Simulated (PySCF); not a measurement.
C$_{5}$H$_{11}$Te, charge +1, singlet, at a GFN2-xTB geometry (a state made from the parent by changing its charge) (all electrons, no relativity); HF/STO-3G (PySCF).

Starting point, a job that works:

Here is a job for PySCF.
```python
from pyscf import gto, scf

mol = gto.Mole()
mol.atom = '''
    C     2.45093753    0.67229573    1.04245502
    C     1.93608110    0.09701830   -0.19246417
    Te    0.06500009   -0.37297469   -0.71944426
    C    -1.04164612    0.23310829    1.12377920
    C    -2.33356411   -0.56230883    1.15774630
    C    -1.27071350    1.73218822    1.10996991
    H     1.69689534    0.86154037    1.80178292
    H     2.97924399    1.60418971    0.81177380
    H     3.23072044    0.01826996    1.44768547
    H     2.67756294   -0.12193408   -0.95601338
    H    -0.38908996   -0.06638076    1.94875638
    H    -2.86774093   -0.32669023    2.07703197
    H    -2.98295095   -0.30602703    0.32166933
    H    -2.14559345   -1.63559226    1.14697742
    H    -1.77143295    2.01603025    2.03468681
    H    -0.33926014    2.29277472    1.04495281
    H    -1.91492824    2.02469342    0.28288023
'''
mol.basis = 'sto-3g'
mol.charge = 1
mol.verbose = 4
mol.build()

mf = scf.RHF(mol)
mf.kernel()
```

It converges to -6740.35637 Eh.

Edit:
```diff
 mol.charge = 1
+mol.max_memory = 4
 mol.build()
```

Q: What does the program do after this edit?

A: max_memory was typed in GB, but PySCF reads MB. The program accepts it and gives the same energy as the correct input, -6740.35637 Eh, so the result is unharmed, but the run is slower: roughly 10 s of CPU time against roughly 1 s.

Edit:
```diff
 mol.charge = 1
+mol.spin = 1
 mol.build()
```

Q: Predict the outcome of the edited job.

A: spin was given the multiplicity 2S+1, but PySCF reads 2S. The program stops before any SCF cycle: `RuntimeError: Electron number 92 and spin 1 are not consistent`.

Edit:
```diff
-    H     1.69689534    0.86154037    1.80178292
```

Q: What happens when this is run?

A: The line of atom 7 (H) was lost. The program stops before any SCF cycle: `RuntimeError: Electron number 91 and spin 0 are not consistent`.

Edit:
```diff
 mol.basis = 'sto-3g'
-mol.charge = 1
 mol.build()
```

Q: Predict the outcome of the edited job.

A: The charge was left out. The program stops before any SCF cycle: `RuntimeError: Electron number 93 and spin 0 are not consistent`.
